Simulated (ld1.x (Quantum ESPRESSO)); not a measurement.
# tungsten (W): PAW pseudisation with PW91, fully relativistic reference atom.

ld1.x (Quantum ESPRESSO) 7.5 input, shortened:

```
&input
   title='W', zed=74., rel=2, dft='PW91', iswitch=3,
   config='[Xe] 4f14 5d4 6s1 6p0', rel_dist='average'
 /
 &inputp
   pseudotype=3, lpaw=.true., tm=.true., lloc=-2, rcloc=1.60,
   nlcc=.true., new_core_ps=.true., rcore=0.30,
   which_augfun='PSQ', rmatch_augfun_nc=.true.
 /
8
5S  1  0   2.00   0.00  1.35  1.55  0.0
6S  2  0   1.00   0.00  1.35  1.55  0.0
5P  2  1   6.00   0.00  1.60  1.90  0.0
6P  3  1   0.00   0.00  1.60  1.90  0.0
5D  3  2   4.00   0.00  2.50  2.70  0.0
5D  3  2   0.00   0.25  2.50  2.70  0.0
4F  4  3  14.00   0.00  0.55  0.70  0.0
4F  4  3   0.00  -2.40  0.55  0.70  0.0
 &test
   configts(1)='4f14 5s2 5p6 5d4 6s1 6p0'
 /
```

Open shells are filled in proportion to 2j + 1 (rel_dist='average').

All-electron outer shells of the reference configuration (PW91, scalar-relativistic, ld1.x):

| shell | level (eV) | outermost node (bohr) | outermost maximum (bohr) |
| --- | --- | --- | --- |
| 4p | -431.22 | 0.24 | 0.44 |
| 4d | -245.98 | 0.22 | 0.45 |
| 5s | -86.65 | 0.53 | 0.96 |
| 5p | -50.79 | 0.57 | 1.09 |
| 4f | -40.77 | – | 0.43 |
| 6s | -12.25 | 1.28 | 2.58 |
| 5d | -11.80 | 0.63 | 1.49 |
| 6p | -6.87 | 1.52 | 3.35 |

**Question.** Does this generation succeed?

**Answer.** No. ld1.x (Quantum ESPRESSO) 7.5 stopped with "new_paw_hamiltonian: negative rho": the spherical valence density built from the smooth waves and the augmentation charge turned negative at some radius.

Run time: the calculation behind this lasted 0.22 s of wall time on one thread (processor not recorded).
